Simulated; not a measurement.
Two structures of C4H12OSi, closed shell, reached by relaxing down either side of one saddle point (PBE0-D4/def2-TZVP). Energies are electronic, without zero-point energy. Computed with an electronic-structure code (basis: def2-TZVPP and def2-QZVPP); correlated methods freeze the cores. Extrapolation: Hartree–Fock as exp(−7.88 √X), correlation as X^−2.97. First:

```xyz
18
angstrom
Si -1.6403 -0.7941 1.2242
C -0.5327 -0.4242 2.6791
H -1.6520 0.3411 0.2571
H -1.1952 -2.0093 0.4905
H -3.0480 -1.0131 1.6599
O 1.6131 -0.1578 0.0478
C 1.1511 0.2694 -0.9829
C 0.9760 1.7443 -1.2201
C 0.7078 -0.6461 -2.0908
H 0.4886 -0.2566 2.3323
H -0.8742 0.4671 3.2102
H -0.5295 -1.2591 3.3833
H 1.3417 2.3082 -0.3642
H 1.5102 2.0503 -2.1239
H -0.0818 1.9686 -1.3847
H -0.3625 -0.5120 -2.2725
H 1.2224 -0.3946 -3.0222
H 0.9052 -1.6821 -1.8231
```

Second:

```xyz
18
angstrom
Si -2.2464 -0.2927 0.6256
C 0.8570 -0.4735 1.0886
H -3.4894 0.4321 0.2713
H -2.3050 -1.6795 0.0809
H -2.1422 -0.3969 2.1074
O -1.0212 0.5790 -0.0240
C 0.3549 0.2163 -0.1711
C 1.1030 1.5179 -0.3996
C 0.4906 -0.6995 -1.3784
H 1.9202 -0.7062 0.9989
H 0.7175 0.1687 1.9608
H 0.3266 -1.4146 1.2631
H 0.9844 2.1788 0.4612
H 2.1682 1.3309 -0.5526
H 0.7080 2.0275 -1.2804
H 0.1012 -0.2049 -2.2704
H 1.5380 -0.9558 -1.5528
H -0.0657 -1.6277 -1.2283
```

(1) Which bonds change from the first to the second?

(2) Give the saddle point's structure and its height above each. (An estimate is asked for; the value comes from the calculation.)

No T1 diagnostic of these runs exceeds 0.014.

## Answers

(1) CH₆Si ([CH3][SiH3]) + C₃H₆O (CC(C)=O) → C₄H₁₂OSi (CC(C)(C)O[SiH3]); bonds formed: Si1–O6, C2–C7; bonds broken: Si1–C2.

(2) The calculation gives: 239.8 kJ/mol above the first and 355.7 kJ/mol above the second (CCSD(T) at an estimated basis limit (MP2 extrapolated from triple and quadruple zeta, plus CCSD(T) − MP2 in triple zeta)).
```xyz
18
angstrom
Si -1.7264 -0.2993 0.8011
C 0.3183 -0.4997 1.2304
H -2.4520 0.9605 1.1289
H -2.3336 -1.4030 0.0047
H -1.8539 -0.9506 2.1710
O -1.1847 0.5324 -0.7801
C 0.0879 0.3176 -0.6377
C 0.9318 1.5522 -0.4763
C 0.6723 -0.8007 -1.4576
H 1.3504 -0.3761 0.9016
H 0.2358 0.0879 2.1496
H 0.2089 -1.5653 1.4495
H 0.5470 2.1778 0.3281
H 1.9895 1.3412 -0.3198
H 0.8160 2.1130 -1.4097
H 0.5980 -0.4754 -2.5008
H 1.7174 -1.0056 -1.2276
H 0.0771 -1.7072 -1.3552
```

Labels in which every atom is bracketed show which atoms are joined, not bond orders.

For scale, one of the runs: CCSD(T)/def2-TZVPP, 365 basis functions, launched by `dft run in.yaml --threads 4 --pin off --events-out ev --progress --plain --max-ram 46080MiB --backend cuda --devices 0, --max-vram 37GiB`. The run took 8.5 s on 4 CPU threads of an AMD EPYC 7R13 and a share of one NVIDIA H100 (shared host), with 0.85 GiB of host memory at its peak.
